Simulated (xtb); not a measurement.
xtb input:

```bash
xtb mol.xyz --gfnff --opt tight --chrg 0 --uhf 0
```
mol.xyz:
```
7

O      1.72672343    -0.86871458    -0.67641087
C      1.18174872     0.10347818    -0.25439117
C     -0.31702514     0.12817975     0.11483282
F     -0.44622212     0.46472768     1.41214200
F     -0.91571287    -1.03781772    -0.08897633
F     -0.93666235     1.07162719    -0.61928171
H      1.68524708     1.07293467    -0.08631850
```

### Question
What final total energy does it print?

### Answer
-0.98338 Eh (GFN-FF).
